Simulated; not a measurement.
Coulomb parameter of the 3d shell of the cobalt ion Co+ in the model configuration [Ar] 3d6 4p2, as a second difference U = [E(n + 0.5) + E(n - 0.5) - 2 E(n)] / (0.5)^2 with all orbitals relaxed. "Bare": the charge of the atom changes with n. "Screened": the 4p shell takes up the change at fixed total charge, which measures U(3d,3d) + U(4p,4p) - 2 U(3d,4p). Calculated with a radial shooting solver on a logarithmic mesh with Libxc functionals: scalar-relativistic Kohn-Sham, BLYP, spin-unpolarised, spherical densities, finite nucleus; Fermi nuclear charge, rms radius 3.7875 fm. Estimate both.

Answer. U(bare) = 15.975 eV, U(screened by 4p) = 5.932 eV, against the Slater integral F0(3d,3d) = 26.194 eV with frozen orbitals.

Time and hardware: 5 timed runs behind this took 0.08 s of wall time each, on one thread (processor not recorded).
